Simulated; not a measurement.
Cf5+, configuration [Rn] 5f7 (the NIST ground configuration).

All-electron calculation, Dirac Kohn-Sham, PBE, spin-unpolarised, spherical densities, point nucleus; open shells are shared between the two j in proportion to 2j + 1. Program: a radial shooting solver on a logarithmic mesh with Libxc functionals.

Energy parts (hartree):
| part | energy |
|---|---|
| total | -33103.9651 |
| kinetic | 42292.6222 |
| electron-nucleus | -86861.4434 |
| Hartree | 12002.2299 |
| exchange-correlation | -537.3737 |

Orbitals (lengths in bohr, moments of r in powers of bohr; <r^-3> diverges for s and p1/2; r(max) is where P^2 peaks):
orbital  occ.  eigenvalue (hartree)    r(max)      <r>      <r^2>  <r^-3>
1s1/2       2             -4980.251  0.007182  0.01237  0.0002170       -
2s1/2       2             -955.0372   0.04389  0.05106   0.003165       -
2p1/2       2             -922.3074   0.03074  0.04099   0.002151       -
2p3/2       4             -728.5235   0.04050  0.05209   0.003310   44560
3s1/2       2             -247.6601    0.1244   0.1334    0.02055       -
3p1/2       2             -232.8797    0.1147   0.1249    0.01835       -
3p3/2       4             -187.4820    0.1340   0.1448    0.02440   11370
3d3/2       4             -164.8740    0.1025   0.1244    0.01816    2036
3d5/2       6             -156.0342    0.1075   0.1301    0.01975    1506
4s1/2       2             -67.15769    0.2760   0.2883    0.09404       -
4p1/2       2             -60.39486    0.2715   0.2858    0.09313       -
4p3/2       4             -48.18234    0.3081   0.3239     0.1192    3108
4d3/2       4             -37.67202    0.2949   0.3182     0.1166   529.7
4d5/2       6             -35.48404    0.3050   0.3292     0.1246   380.4
4f5/2       6             -21.64144    0.2556   0.3131     0.1141   97.63
4f7/2       8             -21.04159    0.2600   0.3184     0.1178   90.56
5s1/2       2             -17.16687    0.5640   0.5887     0.3876       -
5p1/2       2             -14.42053    0.5768   0.6078     0.4149       -
5p3/2       4             -11.30236    0.6497   0.6872     0.5299   790.7
5d3/2       4              -7.31215    0.6897   0.7521     0.6415   115.6
5d5/2       6              -6.84381    0.7125   0.7786     0.6875   81.70
6s1/2       2              -4.25984     1.167    1.254      1.750       -
6p1/2       2              -3.39465     1.254    1.368      2.088       -
6p3/2       4              -2.80938     1.433    1.565      2.730   144.5
5f5/2       3              -2.46018    0.8422    1.035      1.263   12.26
5f7/2       4              -2.38799    0.8576    1.057      1.318   11.17
6d3/2       0              -1.76893     1.753    1.972      4.361   15.19
6d5/2       0              -1.70778     1.817    2.039      4.656   10.73
7s1/2       0              -1.59728     2.502    2.621      7.591       -

The highest occupied level is 5f7/2 at -64.980 eV. For comparison, the ionisation energy in NIST's Atomic Spectra Database is 75 eV (theoretical). In exact Kohn-Sham theory the highest level is minus the ionisation energy, but local and semilocal functionals leave it too shallow, through self-interaction and a potential that decays too fast; potentials with the right tail come closer. Summed over all electrons, <r^2> = 42.16 bohr^2, which gives a Langevin (diamagnetic) susceptibility term of -33.4 x 10^-6 cm^3/mol. The density falls to 0.001 e/bohr^3 at r = 3.11 bohr.

Beside tabulated values, note that spin-unpolarised runs miss the spin-polarisation part of the exchange energy of open shells.

Time and hardware: the run behind this took 0.22 s of wall time on one thread (processor not recorded).
